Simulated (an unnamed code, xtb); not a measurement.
**CH2F2GaSi+: which of two structures lies lower**

Structure a is a singlet given by its coordinates and structure b is a singlet given by its coordinates. Both are isolated ions in the gas phase, relaxed with B3LYP-D3(BJ)/def2-SVP.

a (Å):

```xyz
7

C    -0.2466    0.8230    0.7188
F    -1.8401   -0.1159   -1.0302
F    -0.8839   -2.7464    0.3031
Ga   -0.6502   -1.0577    0.4216
Si   -1.3992    1.5542   -0.6699
H    -0.5036    1.1267    1.7518
H     0.8339    1.0234    0.5863
```

Close contacts (Å): C1–Ga4 1.95, C1–Si5 1.95, F2–Ga4 2.10, F2–Si5 1.76, F3–Ga4 1.71, Ga4–Si5 2.93, C1–H6 1.11, C1–H7 1.11.

b (Å):

```tsv
atom	x (Å)	y (Å)	z (Å)
C	-0.8672	-1.0272	0.5994
F	-1.6010	1.8127	0.5201
F	0.8529	1.2765	1.1860
Ga	-0.5137	-2.0396	-1.5190
Si	-0.5711	0.6651	0.8710
H	-0.1943	-1.6740	1.1848
H	-1.9298	-1.2947	0.7139
```

Close contacts (Å): C1–Ga4 2.37, C1–Si5 1.74, F2–Si5 1.58, F3–Si5 1.58, C1–H6 1.10, C1–H7 1.10.

**Question.** Which of the two would you expect CCSD(T)/def2-SVP + ΔMP2/def2-TZVPP electronic energies to favour?

**Answer.** Structure b; the calculation gives E(b) − E(a) = −34.4 kcal/mol.

The same difference at several levels:

```csv
level,geometry,E(b) − E(a) (kcal/mol),departure from the last row (kcal/mol),"job, with rough time for the two"
B3LYP-D3(BJ)/def2-SVP,B3LYP-D3(BJ)/def2-SVP,−32.3,+2.2,"optimisation, 49 s"
HF/def2-SVP,B3LYP-D3(BJ)/def2-SVP,−28.3,+6.1,part of the CCSD(T) run
MP2/def2-SVP,B3LYP-D3(BJ)/def2-SVP,−23.3,+11.1,part of the CCSD(T) run
CCSD(T)/def2-SVP,B3LYP-D3(BJ)/def2-SVP,−22.9,+11.5,single point
CCSD(T)/def2-SVP + ΔMP2/def2-TZVPP,B3LYP-D3(BJ)/def2-SVP,−34.4,,"single point, 41 s"
```

The levels shown agree on the order. The largest departure from CCSD(T)/def2-SVP + ΔMP2/def2-TZVPP is that of CCSD(T)/def2-SVP, 11.5 kcal/mol. Levels run at GFN2-xTB geometries aren't shown. The last row adds to CCSD(T) the change of the MP2 difference between the two basis sets, here −11.5 kcal/mol, a large step that makes the value less sure.

With harmonic frequencies from B3LYP-D3(BJ)/def2-SVP (ideal gas, rigid rotor, one conformer each, 298.15 K, 1 atm): the zero-point term adds +0.9 kcal/mol; ΔH is −33.6 and ΔG −34.2 kcal/mol.

The correlated steps freeze 17 core orbitals; the filled d shell of Ga is correlated, in a basis made for valence electrons. Run with the unnamed code; the last row on 2 threads of Intel(R) Xeon(R) Platinum 8375C CPU @ 2.90GHz (Ice Lake) on a shared host.

12 timed runs behind this (inputs of 7 atoms), on 2 threads of Intel Xeon Platinum 8375C (Ice Lake). The machines were shared, and the unnamed code was a development build.
